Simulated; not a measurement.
Cost and result up the ladder for trans-Cu(MeOH)2(tfac)2 (C₁₂H₁₆CuF₆O₆) (41 atoms). Total charge 0; doublet. Geometry: r2SCAN-D4/def2-SVP.

Cartesian coordinates in Å:
```
C -1.954 -2.251 0.403
C 3.181 1.122 0.201
C -1.574 2.426 1.068
C -1.983 3.183 2.304
C -2.236 2.692 -0.156
C -1.888 2.067 -1.354
C -2.679 2.412 -2.624
C 1.399 -1.967 -1.297
C 1.805 -2.725 -2.535
C 1.838 -2.428 -0.028
C 1.491 -1.788 1.163
C 2.020 -2.356 2.487
Cu -0.016 0.295 -0.131
F -3.622 3.344 -2.424
F -3.292 1.306 -3.081
F -1.862 2.854 -3.585
F 2.743 -3.475 2.333
F 1.002 -2.636 3.311
F 2.802 -1.447 3.093
O -2.013 -0.930 -0.105
O 1.876 1.660 0.088
O -0.642 1.585 1.220
O -0.993 1.202 -1.571
O 0.668 -0.955 -1.484
O 0.787 -0.754 1.333
H -2.125 -0.960 -1.067
H -2.928 -2.768 0.318
H -1.689 -2.177 1.467
H -1.180 -2.861 -0.099
H 1.571 1.934 0.967
H 3.932 1.910 0.397
H 3.425 0.650 -0.762
H 3.253 0.358 0.995
H -2.763 3.930 2.109
H -1.098 3.676 2.737
H -2.343 2.463 3.057
H -3.042 3.425 -0.169
H 2.492 -3.554 -2.322
H 2.270 -2.026 -3.248
H 0.899 -3.118 -3.028
H 2.468 -3.316 0.021
```

The program on 2 threads of AMD EPYC 7R13 on a shared host and a share (18 GiB) of an NVIDIA H100 80GB HBM3. Times are rough, and most runs start from the orbitals of an earlier one. PBE0-D4/def2-TZVP serves as the yardstick here, not as an exact answer. Differences are given only for rows in sets of like size (and for xTB, whose basis is part of the method), since another set adds its own error. Binding counts from free atoms at the same level (C triplet, Cu doublet, F doublet, O triplet, H doublet; other spins of the atoms weren't run), without zero-point energy or a counterpoise term.

Correlated methods freeze 33 core orbitals. The rows differ in basis, and correlated rows in double-zeta sets carry the largest basis error. Single mean-field runs in def2-SVP, def2-TZVP are fitted with def2-universal-jkfit. No other spin state of charge 0 was run.

Run but left out: HF/STO-3G (⟨S²⟩ 2.03, where a pure state has 0.75).

Correlated methods converge slowly with the basis, most of all in double-zeta sets.

```
                         level  functions  wall time  binding energy per atom (eV)  difference from PBE0-D4/def2-TZVP (eV)
               PBE-D4/def2-SVP        447      7.5 s                          4.67                                       –
              PBE0-D4/def2-SVP        447      8.5 s                          4.51                                       –
                  MP2/def2-SVP        447        9 s                          4.31                                       –
             PBE0-D4/def2-TZVP        885       13 s                          4.41                                    0.00
           revPBE-D4/def2-TZVP        885       14 s                          4.41                                    0.00
PBE-D4/def2-TZVP (with forces)        885       15 s                          4.56                                    0.14
           r2SCAN-D4/def2-TZVP        885       17 s                          4.43                                    0.01
```
